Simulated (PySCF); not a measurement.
## Two-component Hartree-Fock for No⁵⁹⁺ (nobelium, charge +59)

Start: [Kr] 4d7; 4d3/2 filled at m_j = -3/2, -1/2, +1/2, +3/2; 4d5/2 filled at m_j = +1/2, +3/2, +5/2. Calculated with PySCF 2.14 in an even-tempered Gaussian basis (16 s from 10 bohr⁻², ratio 2.8; 14 p from 13 bohr⁻², ratio 2.8; 9 d from 13 bohr⁻², ratio 2.8; 3 f from 54 bohr⁻², ratio 3): generalised Hartree-Fock with the X2C-1e Hamiltonian and a Gaussian nucleus; one run each with spin-orbit coupling (SO) switched off, then screened by Boettger's factors.

```json
{"spinor shell": "1s1/2", "electrons": "2", "ε, spin-free (eV)": "-153567.1", "ε, screened SO (eV)": "-153406.3", "weight of nominal j (screened SO)": "1.000", "rms radius, screened SO (bohr)": "0.0129"}
{"spinor shell": "2s1/2", "electrons": "2", "ε, spin-free (eV)": "-32765.3", "ε, screened SO (eV)": "-32711.5", "weight of nominal j (screened SO)": "1.000", "rms radius, screened SO (bohr)": "0.0525"}
{"spinor shell": "2p1/2", "electrons": "2", "ε, spin-free (eV)": "-26861.9", "ε, screened SO (eV)": "-31752.1", "weight of nominal j (screened SO)": "1.000", "rms radius, screened SO (bohr)": "0.0435"}
{"spinor shell": "2p3/2", "electrons": "4", "ε, spin-free (eV)": "-26861.9", "ε, screened SO (eV)": "-25271.6", "weight of nominal j (screened SO)": "1.000", "rms radius, screened SO (bohr)": "0.0544"}
{"spinor shell": "3s1/2", "electrons": "2", "ε, spin-free (eV)": "-10990.9", "ε, screened SO (eV)": "-10971.6", "weight of nominal j (screened SO)": "1.000", "rms radius, screened SO (bohr)": "0.134"}
{"spinor shell": "3p1/2", "electrons": "2", "ε, spin-free (eV)": "-9355.4", "ε, screened SO (eV)": "-10539.0", "weight of nominal j (screened SO)": "1.000", "rms radius, screened SO (bohr)": "0.126"}
{"spinor shell": "3p3/2", "electrons": "4", "ε, spin-free (eV)": "-9355.4", "ε, screened SO (eV)": "-8951.3", "weight of nominal j (screened SO)": "1.000", "rms radius, screened SO (bohr)": "0.147"}
{"spinor shell": "3d3/2", "electrons": "4", "ε, spin-free (eV)": "-8137.9", "ε, screened SO (eV)": "-8314.8", "weight of nominal j (screened SO)": "1.000", "rms radius, screened SO (bohr)": "0.126"}
{"spinor shell": "3d5/2", "electrons": "6", "ε, spin-free (eV)": "-8137.9", "ε, screened SO (eV)": "-8006.6", "weight of nominal j (screened SO)": "1.000", "rms radius, screened SO (bohr)": "0.131"}
{"spinor shell": "4s1/2", "electrons": "2", "ε, spin-free (eV)": "-4983.2", "ε, screened SO (eV)": "-4975.9", "weight of nominal j (screened SO)": "1.000", "rms radius, screened SO (bohr)": "0.277"}
{"spinor shell": "4p1/2", "electrons": "2", "ε, spin-free (eV)": "-4388.9", "ε, screened SO (eV)": "-4788.8", "weight of nominal j (screened SO)": "1.000", "rms radius, screened SO (bohr)": "0.272"}
{"spinor shell": "4p3/2", "electrons": "4", "ε, spin-free (eV)": "-4388.9", "ε, screened SO (eV)": "-4249.1", "weight of nominal j (screened SO)": "1.000", "rms radius, screened SO (bohr)": "0.310"}
{"spinor shell": "4d3/2", "electrons": "4", "ε, spin-free (eV)": "-3923.0", "ε, screened SO (eV)": "-3978.1", "weight of nominal j (screened SO)": "0.999", "rms radius, screened SO (bohr)": "0.290"}
{"spinor shell": "4d5/2", "electrons": "3", "ε, spin-free (eV)": "-3923.0", "ε, screened SO (eV)": "-3878.9", "weight of nominal j (screened SO)": "0.999", "rms radius, screened SO (bohr)": "0.299"}
```

```
   quantity     spin-free   screened SO
E (hartree)  -33808.48167  -33991.50331
        M_J           9/2           9/2
       ⟨J²⟩        24.750        24.751
       ⟨L²⟩        12.000        16.911
       ⟨S²⟩         3.750         2.704
```

Each row is a mean over spinors that exchange with the open shell spreads, by up to 31.911 eV (4p3/2).

Breit and QED terms are absent; they matter most for the inner s and p1/2 levels.

Densities and radii are taken from the X2C orbitals without a picture-change correction, which distorts them close to the nucleus.

Without spin-orbit coupling the j labels of p, d and f shells carry no meaning; the spin-free column gives the mean over the occupied spinors of each nl shell.

Of two timed runs behind this, the shorter needed 6.6 s of wall time and the longer 15 s, on one thread of Intel Xeon Platinum 8488C. The hosts were shared with other jobs, which can slow a run. Work shared with other runs, such as the integrals, isn't counted.
